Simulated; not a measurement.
Consider the hydrogenolysis of a C–O bond: `OC(=[Se])O[SiH3]` + H₂ → `OC=[Se]` + `O[SiH3]`.

Gas-phase electronic energies from the program, PBE0-D4/def2-TZVP geometries. CBS: MP2 limit from def2 TZ/QZ plus the TZ coupled-cluster correction, frozen cores. This one scheme is used for every species. Functionals use def2-TZVPP. B3LYP here is the variant with VWN-RPA as its local correlation; programs differ in this. For Se outer-core shells are correlated without core-valence functions, which leaves a few kJ/mol of doubt a bond. Scalar relativity is left out up to krypton. One conformer a species, not always the lowest.

`OC(=[Se])O[SiH3]`:

Z-matrix (Å, degrees):
```
Si
O 1 1.704
H 1 1.480 2 100.7
H 1 1.476 2 110.1 3 -117.3
H 1 1.476 2 110.1 3 117.3
C 2 1.302 1 121.5 3 180.0
Se 6 1.800 2 125.2 1 0.0
O 6 1.318 2 110.7 1 -180.0
H 8 0.967 6 107.1 2 180.0
```

H₂:

Cartesian coordinates in Å:
```
H 0.183 -0.320 -0.060
H -0.183 0.320 0.060
```

`OC=[Se]`:

```xyz
5

O     0.562    0.391    0.755
C    -0.201   -0.201   -0.154
Se   -1.133   -1.655    0.147
H     0.984    1.174    0.380
H    -0.212    0.291   -1.129
```

`O[SiH3]`:

```xyz
6

O     0.313    0.942    0.810
Si   -0.004   -0.374   -0.129
H    -0.036    1.788    0.529
H    -1.467   -0.625   -0.246
H     0.651   -1.519    0.541
H     0.543   -0.212   -1.505
```

CCSD(T)/CBS gives -3.8 kJ/mol.

Another level gave +8.1 kJ/mol. Which?
A. HF/def2-TZVPP
B. B3LYP-D4/def2-TZVPP
C. r2SCAN/def2-TZVPP
D. CCSD(T)/def2-TZVPP

C. r2SCAN 8.1, CCSD(T)/def2-TZVPP -3.7, B3LYP-D4 2.1, HF/def2-TZVPP -11.5 kJ/mol.

Largest T1 diagnostic among the species: 0.017.

In def2-TZVPP, CCSD(T) changes the Hartree–Fock value by +7.8 kJ/mol (the triples alone add +4.4 kJ/mol) and MP2 changes it by +11.6 kJ/mol. The D4 term adds +14.7 kJ/mol with B3LYP and +7.8 kJ/mol with PBE0; it sums over pairs of atoms, weighted by their polarisabilities, and B3LYP, whose exchange is more repulsive, gets the larger term.

CCSD(T)/CBS has its own doubt, a few kJ/mol and more with outer-core shells, so smaller differences from it don't rank the levels.

Wall times of runs on species here (2 to 9 atoms): PBE0-D4/def2-TZVPP single point (4 runs), 0.05 to 2.8 s each on 2 to 4 threads; B3LYP-D4/def2-TZVPP single point (4 runs), 0.1 to 3.9 s each on 2 to 4 threads; PBE0-D4/def2-TZVP relaxation (4 runs), 0.15 to 26 s each on 2 to 4 threads; CCSD(T)/def2-TZVPP single point (4 runs), 0.1 s to 3 min each on 2 to 4 threads; PBE0-D4/def2-TZVP vibrational analysis (3 runs), 0.15 to 39 s each on 2 threads. The processor was Arm Neoverse V2 (where recorded). Some hosts were shared, so the times are rough. The program was a development build.
